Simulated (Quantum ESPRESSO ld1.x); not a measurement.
Q: This ld1.x (Quantum ESPRESSO 7.5) run is given with its output. Can the result be used, and if not, why?

```
 &input
    zed=50.0,
    iswitch=1,
    rel=1,
    lsd=1,
    dft='PW',
    config='[Kr] 4d10 5s2 5p1.75 5p1',
    verbosity='high',
    prefix='ld1',
    max_out_wfc=37,
    file_charge='ld1.rho',
 /
```

```
     Program LD1 v.7.5 starts

     Message from routine scf:
     warning: convergence not achieved
     --------------------------- All-electron run ----------------------------

     scalar relativistic calculation

     atomic number is 50.00
     dft =PW   lsd =1 sic =0 latt =0  beta=0.20 tr2=1.0E-14
     Exchange-correlation= PW
                           (   1   4   0   0   0   0   0)
     mesh =2065 r(mesh) =  99.48203 a.u. xmin = -8.00 dx = 0.00800
     1 Ry =  13.60569312 eV, c = 137.03599908

     n l     nl                  e(Ry)          e(Ha)          e(eV)
     1 0     1S 1( 1.00)   -2129.670692149   -1064.835346074 -28975.6458904
     2 0     2S 1( 1.00)    -321.290194142    -160.645097071  -4371.3757849
     2 1     2P 1( 3.00)    -288.565213949    -144.282606975  -3926.1297470
     3 0     3S 1( 1.00)     -61.694568448     -30.847284224   -839.3973657
     3 1     3P 1( 3.00)     -50.999784432     -25.499892216   -693.8874163
     4 0     4S 1( 1.00)      -9.493680030      -4.746840015   -129.1680971
     4 1     4P 1( 3.00)      -6.252878137      -3.126439068    -85.0747411
     3 2     3D 1( 5.00)     -34.485226441     -17.242613221   -469.1954082
     4 2     4D 1( 5.00)      -1.575571436      -0.787785718    -21.4367414
     5 0     5S 1( 1.00)      -0.492051743      -0.246025871     -6.6947050
     5 1     5P 1( 1.75)      -0.011969176      -0.005984588     -0.1628489
     5 1     5P 2( 1.00)       0.011303671       0.005651836      0.1537943
     1 0     1S 2( 1.00)   -2129.669856086   -1064.834928043 -28975.6345152
     2 0     2S 2( 1.00)    -321.289866824    -160.644933412  -4371.3713315
     2 1     2P 2( 3.00)    -288.564631509    -144.282315755  -3926.1218225
     3 0     3S 2( 1.00)     -61.693866970     -30.846933485   -839.3878216
     3 1     3P 2( 3.00)     -50.999017847     -25.499508923   -693.8769864
     4 0     4S 2( 1.00)      -9.492192031      -4.746096016   -129.1478518
     4 1     4P 2( 3.00)      -6.251116692      -3.125558346    -85.0507754
     3 2     3D 2( 5.00)     -34.484535040     -17.242267520   -469.1860012
     4 2     4D 2( 5.00)      -1.571304286      -0.785652143    -21.3786839
     5 0     5S 2( 1.00)      -0.467859846      -0.233929923     -6.3655575

     final scf error:  2.4E-04 reached in 201 iterations

     Etot =  -12344.673463 Ry,   -6172.336731 Ha, -167957.838839 eV
     Total magnetization:    0.75 Bohr mag.

     Ekin =   12883.899107 Ry,    6441.949554 Ha,  175294.377483 eV
     Encl =  -29877.530498 Ry,  -14938.765249 Ha, -406504.511231 eV
     Eh   =    4967.963507 Ry,    2483.981753 Ha,   67592.586917 eV
     Exc  =    -319.005579 Ry,    -159.502789 Ha,   -4340.292008 eV
```

A: No. The cycle did not converge: in the last iteration no bound solution was found for 5p down (the eigenvalue is printed as zero or positive). The species is Sn0.75- with 50.75 electrons. In a local or semilocal functional the extra electron of a negative ion sees its own charge, the potential lacks the -1/r tail, and the highest level tends to rise to zero. The printed total energy is meaningless.

Cost: the calculation behind this lasted 3 s of wall time on one thread (processor not recorded).
